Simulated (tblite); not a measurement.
Calculated harmonic vibrations of the isolated species, GFN2-xTB (tblite), most abundant isotopes, no scaling. This tight-binding method is rough: wavenumbers can miss measured ones by several per cent, in bad cases by 10 to 20. Modes of hydrogen on silicon can be 10 to 20 % off. One conformer each. Open shells enter through the occupations alone, without spin polarisation, and single modes of such species can be off by tens of per cent. Thermal functions are those of the rigid rotor and harmonic oscillator, without mixing of conformers.

Problem. Order these by their zero-point energy, highest first (kJ/mol).
A. `COC1=CSC(C(=O)F)=C1`
B. `C1C=C(CO1)S(=O)(C(F)(F)F)=O`
C. `CCC1[C@H](F)[C@@H]([CH]C=1)F` [radical]
D. `CP1CCP([SiH3])CC1`
E. `[O-]C#P`
F. `F[C@@H]1CC(=S)[C@@H](Cl)C1`

Solution. D (452.6), C (368.8), B (267.4), F (260.2), A (256.6), E (22.6).

```tsv
SMILES	atoms	mass (u)	symmetry number	modes under 300 cm⁻¹	ZPE (kJ/mol)	S translation (J/(mol K))	S rotation	S vibration	S spin	S	Cp
CP1CCP([SiH3])CC1	22	164.03	1	9	452.6	172.5	125.6	144.0	0.0	442.1	192.6
CCC1=C[CH][C@@H](F)[C@H]1F	18	131.07	1	7	368.8	169.7	121.4	109.9	5.8	406.7	147.6
O=S(=O)(C1=CCOC1)C(F)(F)F	17	201.99	1	10	267.4	175.1	129.1	172.3	0.0	476.5	184.3
F[C@@H]1CC(=S)[C@@H](Cl)C1	14	151.99	1	5	260.2	171.5	124.1	82.4	0.0	378.0	125.2
COc1csc(C(=O)F)c1	15	160.00	1	7	256.6	172.2	126.3	110.4	0.0	408.8	152.7
[O-]C#P	3	58.97	1	0	22.6	159.7	66.1	8.8	0.0	234.6	43.4
```

Entropies and Cp are for 298.15 K and 1 bar.

Time and hardware: 4 of the runs behind this (GFN2-xTB harmonic vibrations; inputs of 3 to 18 atoms) took 0.04 to 2 s of wall time each, on one thread of various Arm Neoverse and Intel Xeon processors. The hosts were shared, so the times are rough.
